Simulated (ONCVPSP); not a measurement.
**Cutoff test, U, ONCV**

uranium, optimised norm-conserving Vanderbilt (ONCV), made with ONCVPSP 4.0.1 (PBE, fully relativistic). Core [Xe] 4f14 5d10, reference 5f3 6s2 6p6 6d1 7s2. Waves: 6s+7s: rc 2.75 bohr, ncon 4, nbas 8, qcut 5.1 1/bohr, 2 projectors; 6p: rc 2.55 bohr, ncon 5, nbas 8, qcut 4.7 1/bohr, 2 projectors, debl 2.3 Ha; 6d: rc 3.95 bohr, ncon 4, nbas 9, qcut 3.9 1/bohr, 2 projectors, debl 1.4 Ha; 5f: rc 1.70 bohr, ncon 4, nbas 9, qcut 11.4 1/bohr, 2 projectors, debl 3.6 Ha. Local part: polynomial inside 1.60 bohr (lpopt 2, dvloc0 0 Ha). Core correction: none.

Open shells are filled in proportion to 2j + 1.

Task: For each optimised wave give the share of its norm inside rc, the residual kinetic energy above qcut (Ha) and the cutoffs (Ha) for errors of 10, 1, 0.1 and 0.01 mHa per electron.

Result:

| wave | norm inside rc | residual KE | 10 mHa | 1 mHa | 0.1 mHa | 0.01 mHa |
| --- | --- | --- | --- | --- | --- | --- |
| 6s | 0.987 | 7.9e-08 | 4.5 | 7.4 | 9.2 | 10.6 |
| 7s | 0.150 | 4.6e-07 | 2.8 | 7.4 | 9.6 | 11.1 |
| 6p j=3/2 | 0.854 | 2.5e-04 | 6.2 | 9.3 | 17.7 | 29.8 |
| p projector 2 j=3/2 | 0.188 | 1.1e-03 | 7.4 | 11.4 | 29.3 | 37.1 |
| 6p j=1/2 | 0.934 | 1.6e-04 | 4.2 | 8.1 | 15.4 | 29.5 |
| p projector 2 j=1/2 | 0.237 | 1.0e-03 | 5.1 | 11.1 | 30.9 | 38.2 |
| 6d j=5/2 | 0.716 | 6.2e-08 | 3.1 | 4.4 | 5.3 | 6.2 |
| d projector 2 j=5/2 | 0.246 | 7.2e-07 | 4.1 | 5.3 | 6.2 | 7.0 |
| 6d j=3/2 | 0.769 | 1.1e-07 | 3.3 | 4.6 | 5.5 | 6.4 |
| d projector 2 j=3/2 | 0.247 | 2.0e-06 | 4.3 | 5.5 | 6.4 | 7.2 |
| 5f j=7/2 | 0.687 | 1.4e-07 | 35.7 | 43.4 | 49.8 | 54.9 |
| f projector 2 j=7/2 | 0.155 | 3.0e-07 | 38.6 | 47.0 | 53.5 | 58.6 |
| 5f j=5/2 | 0.712 | 6.0e-08 | 36.2 | 43.8 | 50.1 | 55.4 |
| f projector 2 j=5/2 | 0.158 | 3.4e-07 | 39.0 | 47.4 | 53.8 | 58.8 |

The occupied waves need 44 Ha and 50 Ha for 1 and 0.1 mHa. Note: no bound ghost flagged; GHOST(+) flagged for s at 83.2 eV, d3/2 at 207.2 eV. 2 of 4 tests not solved or not reliable.

Time and hardware: the ONCVPSP run behind this took 12 s of wall time on one thread (processor not recorded).
